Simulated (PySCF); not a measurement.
**The 3-electron isoelectronic series, non-relativistic**

All values are computed (PySCF 2.14, energy differences of UHF-based or UKS calculations, no spin-orbit coupling). Each ion has its own even-tempered basis scaled to its charge (16s8p5d5f for the first); frozen: nothing. Ionisation energies in eV.

```csv
ion,configuration,UHF,MP2 (all electrons),"NIST (with spin-orbit, Breit and QED)"
N⁴⁺,[He] 2s1 (2S),97.708,97.823,97.890
Sc¹⁸⁺,[He] 2s1 (2S),1279.4,1279.5,1288.0 (t)
Bi⁸⁰⁺,[He] 2s1 (2S),22539.6,22539.8,25656.9 ± 0.4 (t)
Cm⁹³⁺,[He] 2s1 (2S),30313.7,30313.9,36493 ± 0.9 (t)
```

Problem. Interpolate the row of Eu⁶⁰⁺.

Solution. configuration [He] 2s1 (2S); UHF 12824.4; MP2 (all electrons) 12824.6; NIST (with spin-orbit, Breit and QED) 13738.58 ± 0.09 (t).

Each ion has its own basis, which adds noise of up to about 0.1 % along the series.

NIST values marked (s) are semi-empirical, (t) theoretical. Open shells are high-spin determinants of the terms that Hund's rules give.

All relativistic terms are absent from the calculated values; where these lie close to NIST, scalar and spin-orbit shifts of opposite sign can cancel.
